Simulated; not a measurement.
Problem. These are the eigenvalues of the occupied orbitals of an atom or ion with whole-number occupations (eV). Calculated with a radial shooting solver on a logarithmic mesh with Libxc functionals: non-relativistic Kohn-Sham, LDA (Slater exchange, Perdew-Wang correlation), spin-unpolarised, spherical densities, point nucleus.

1s: -119657.5
2s: -21330.72
2p: -20709.13
3s: -5721.446
3p: -5410.787
3d: -4828.366
4s: -1697.930
4p: -1550.096
4d: -1272.785
4f: -885.2055
5s: -569.4228
5p: -507.9191
5d: -397.4831
5f: -260.3344
6s: -252.7080
6p: -229.0325

Which element is it, and in what charge state? The configuration may be excited.

Solution. Z = 100, fermium, charge +14: Fm14+ in [Hg] 5f5 6p1. The list shows which subshells hold electrons but not how many an open one holds; the 1s level, -4397.3 hartree, gives Z - s = 93.8 by -(Z - s)^2/2, which with screening narrows Z to a few neighbours, and the depths of the outer levels then fix element, charge and occupations together.

The calculation behind this needed 0.15 s (wall time) on one thread (processor not recorded).
